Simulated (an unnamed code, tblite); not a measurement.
Removing and adding an electron: FeCl naphthalocyanine (C48H24ClFeN8). Charge 0, multiplicity 6. Geometry: PBE-D4/def2-SVP. The unnamed code, gas phase; energy differences of separate SCF runs; the oxidised species was run as a septet alone; the reduced species was run as a quintet alone.

Cartesian coordinates in Å:
```
C -8.391 2.478 -2.322
C -8.819 1.520 -1.363
C -7.889 0.837 -0.594
C -6.490 1.072 -0.747
C -5.528 0.369 0.034
C -4.185 0.641 -0.167
C -3.754 1.603 -1.132
C -4.662 2.305 -1.908
C -6.053 2.052 -1.728
C -7.040 2.736 -2.498
C -2.293 1.615 -1.075
N -1.538 2.386 -1.848
C -0.211 2.323 -1.890
N 0.611 1.443 -1.215
C 1.922 1.679 -1.583
N 3.004 1.015 -1.191
C 2.988 0.021 -0.310
N 1.910 -0.430 0.423
C 2.312 -1.491 1.209
N 1.564 -2.204 2.043
C 0.250 -2.058 2.173
N -0.578 -1.216 1.457
C -1.883 -1.414 1.865
N -2.978 -0.833 1.386
C -2.970 0.103 0.444
N -1.869 0.711 -0.124
C -1.910 -2.432 2.915
C -2.948 -2.997 3.637
C -2.642 -4.006 4.596
C -3.663 -4.627 5.376
C -3.357 -5.610 6.306
C -2.009 -6.018 6.499
C -0.989 -5.437 5.761
C -1.263 -4.424 4.795
C -0.222 -3.823 4.029
C -0.555 -2.842 3.110
C 3.733 -1.747 0.981
C 4.607 -2.685 1.505
C 5.962 -2.677 1.064
C 6.913 -3.617 1.561
C 8.228 -3.607 1.122
C 8.656 -2.649 0.163
C 7.761 -1.718 -0.343
C 6.400 -1.698 0.082
C 5.472 -0.749 -0.437
C 4.163 -0.785 0.015
C 1.961 2.782 -2.542
C 3.005 3.390 -3.221
C 2.706 4.449 -4.126
C 3.733 5.119 -4.854
C 3.434 6.148 -5.735
C 2.086 6.556 -5.928
C 1.059 5.929 -5.238
C 1.327 4.866 -4.324
C 0.278 4.214 -3.613
C 0.606 3.191 -2.738
H -9.138 3.016 -2.926
H -9.894 1.323 -1.231
H -8.218 0.095 0.150
H -5.845 -0.375 0.780
H -4.317 3.042 -2.648
H -6.706 3.476 -3.241
H -3.987 -2.676 3.473
H -4.706 -4.309 5.224
H -4.159 -6.078 6.897
H -1.777 -6.800 7.239
H 0.055 -5.752 5.909
H 0.825 -4.133 4.166
H 4.264 -3.421 2.248
H 6.580 -4.358 2.305
H 8.947 -4.341 1.517
H 9.702 -2.649 -0.179
H 8.089 -0.975 -1.087
H 5.788 -0.003 -1.181
H 4.043 3.060 -3.066
H 4.777 4.802 -4.703
H 4.241 6.653 -6.288
H 1.859 7.374 -6.630
H 0.015 6.243 -5.386
H -0.770 4.515 -3.758
Fe 0.075 0.507 0.538
Cl 0.294 2.007 2.125
```

The xTB rows come from tblite. Single mean-field runs in def2-TZVP are fitted with def2-universal-jkfit. At PBE-D4/def2-TZVP a quartet of charge 0 lies 0.55 eV below the sextet, each at its own geometry.

```tsv
level	−HOMO (eV)	vertical IE (eV)	−LUMO (eV)	vertical EA (eV)	HOMO–LUMO gap (eV)	IE − EA (eV)	remarks
GFN1-xTB	–	12.20	–	9.16	–	3.04	–
GFN2-xTB	–	11.26	–	8.28	–	2.98	–
PBE-D4/def2-TZVP	4.63	5.90	4.45	–	0.18	–	lower spin may lie lower (+1 septet)
r2SCAN-D4/def2-TZVP	4.66	5.82	4.34	–	0.32	–	–
PBE0-D4/def2-TZVP	5.02	5.83	3.40	2.88	1.62	2.95	–
```

Run but left out: PBE-D4/def2-TZVP, r2SCAN-D4/def2-TZVP (charge -1 quintet: ⟨S²⟩ 6.30 to 6.42, where a pure state has 6.00). At PBE0-D4/def2-TZVP the highest occupied level of the sextet has α spin (-5.00 eV), and emptying it gives a quintet, which wasn't run; the ionisation energy to the septet shown is then probably not the lowest one.  HOMO and LUMO are the levels of the spin that leaves or enters (xTB has no such levels and no spin-polarisation term). Other spin states of the ions may lie lower, which would lower the ionisation energy or raise the affinity. Raw xTB energy differences between charge states are shifted by several eV; the methods need an empirical correction for them. Sets without diffuse functions give affinities that are too small.

Wall-clock times with 82 atoms in the input: PBE-D4/def2-TZVP single point in the unnamed code (2 runs), 23 to 36 s each on one NVIDIA H100 GPU, with 11 threads; r2SCAN-D4/def2-TZVP single point in the unnamed code (2 runs), 29 to 46 s each on one NVIDIA H100 GPU, with 11 threads; PBE0-D4/def2-TZVP single point in the unnamed code (3 runs), 40 to 75 s each on one NVIDIA H100 GPU, with 11 threads. They ran on 11 threads of AMD EPYC 7R13, plus one NVIDIA H100 GPU. The times give a sense of scale, and aren't a controlled comparison. The hosts were shared, so the times are rough. The unnamed code was a development build.
